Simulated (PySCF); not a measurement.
Magnetic shielding above rings: a mixed set.

Definitions: NICS(0) = −σiso at the ring centroid; NICS(1) = −σiso and NICS(1)zz = −σzz at ±1 Å along the ring normal z. Level: GIAO PBE0/pcSseg-1 (PySCF, non-relativistic, gas phase) on the GFN2-xTB geometries, one conformer each. Atom numbers follow the mapped SMILES.

Problem. Order these rings by mean NICS(1)zz, lowest (most negative) first (ppm).
A. ring C2–C3–C4–C5–C6–C8 in `[OH:1][c:2]1[cH:3][cH:4][cH:5][c:6]([OH:7])[cH:8]1`
B. ring C3–C4–C5–C6–Si9 in `[CH3:1][NH:2][C@@H:3]1[CH:4]=[CH:5][C@@H:6]([C:7]#[N:8])[SiH2:9]1`
C. ring C3–C4–C5–C6 in `[OH:1][CH2:2][CH:3]1[CH2:4][CH2:5][CH2:6]1`
D. ring C5–C6–C7–C8–C9 in `[O:1]=[S:2](=[O:3])([Cl:4])[CH:5]1[CH2:6][CH2:7][CH2:8][CH2:9]1`
E. ring C4–C5–C6–C7–C8–C9 in `[SiH3:1][NH:2][NH:3][c:4]1[cH:5][cH:6][cH:7][cH:8][cH:9]1`
F. ring C3–C4–C5 in `[CH3:1][O:2][C@@H:3]1[CH2:4][C@@H:5]1[CH3:6]`
G. ring C1–N2–C3–C8–N9 in `[cH:1]1[n:2][c:3]([CH:4]2[CH2:5][SiH2:6][CH2:7]2)[cH:8][nH:9]1`

Solution. G (-29.6), E (-26.0), A (-24.5), F (-19.5), D (-5.8), B (-2.4), C (4.5).

```tsv
SMILES	ring	NICS(0)	NICS(1)	NICS(1)zz	HOMA	rms pucker (Å)	ring atoms with four or more neighbours
c1nc(C2C[SiH2]C2)c[nH]1	5-membered ring with 2 N; formal bonds all aromatic	-13.3	-10.9	-29.6	0.91	0.00	0
[SiH3]NNc1ccccc1	6-membered carbocycle; formal bonds all aromatic	-8.4	-10.5	-26.0	0.99	0.00	0
Oc1cccc(O)c1	6-membered carbocycle; formal bonds all aromatic	-10.1	-10.3	-24.5	1.00	0.00	0
CO[C@@H]1C[C@@H]1C	3-membered carbocycle; formal bonds all single	-39.9	-8.3	-19.5	–	0.00	3
O=S(=O)(Cl)C1CCCC1	5-membered carbocycle; formal bonds all single	-5.3	-4.1	-5.8	–	0.18	5
CN[C@@H]1C=C[C@@H](C#N)[SiH2]1	5-membered ring with Si; formal bonds 1 double, 4 single	-2.9	-3.5	-2.4	–	0.03	3
OCC1CCC1	4-membered carbocycle; formal bonds all single	0.8	-0.1	4.5	–	0.07	4
```

NICS(0) gives another order. The isotropic NICS(1) gives the same order. HOMA uses Krygowski's 1993 parameters; it is left out where a ring has a four-coordinate atom, a triple bond, no multiple bond or a kind of bond without parameters. NICS(1) and NICS(1)zz are means over the two faces.

Timing: 7 timed runs behind this (PBE0/pcSseg-1 NMR shielding; inputs of 14 to 19 atoms) needed 14 to 72 s of wall time each (median 31 s), on one thread of various Arm Neoverse and Intel Xeon processors (where recorded). Some hosts were shared with other jobs, which can slow a run.
